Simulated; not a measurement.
Correlation energies from several functionals, in hartree. Species: Ne [Ne]; N4+ [He] 2s1; Eu+ [Xe] 4f7 6s1; As4+ [Ar] 3d10 4s1; Yb60+ [Ne]. Calculated with a radial shooting solver on a logarithmic mesh with Libxc functionals: non-relativistic Kohn-Sham, r2SCAN, spin-polarised, spherical densities, point nucleus; meta-GGA in the generalised Kohn-Sham scheme. Every spin shell is full or empty, so the densities are truly spherical. Functionals are evaluated on that one density, not self-consistently.

functional	Ne	N4+	Eu+	As4+	Yb60+
PW92	-0.74144	-0.21462	-6.1349	-2.7573	-1.4091
PZ	-0.73877	-0.21383	-6.1275	-2.7532	-1.4158
Wigner	-0.51522	-0.11375	-3.2306	-1.5404	-0.55961
Chachiyo	-0.72588	-0.21101	-6.0523	-2.7185	-1.4036
PBE	-0.34863	-0.057131	-3.5006	-1.4474	-0.44894
PBEsol	-0.40992	-0.073917	-3.9428	-1.6545	-0.54028
LYP	-0.38331	-0.074395	-3.2177	-1.4515	-0.49853
P86	-0.38671	-0.066079	-3.9545	-1.6419	-0.91756
PW91	-0.37996	-0.069681	-3.7730	-1.5768	-0.56864
AM05	-0.66658	-0.18790	-5.7470	-2.5476	-1.2777
revTPSS	-0.36276	-0.057800	-3.5359	-1.4676	-0.45826
SCAN	-0.34440	-0.055795	-3.5370	-1.4467	-0.44127
r2SCAN	-0.34656	-0.055892	-3.5527	-1.4560	-0.44606
B95	-0.38887	-0.077256	-4.3193	-1.7598	-0.76794
Tao-Mo	-0.31276	-0.039838	-3.4045	-1.3839	-0.41437

Timing: 5 timed runs behind this needed 0.09 to 0.3 s of wall time each (median 0.12 s), on one thread (processor not recorded).
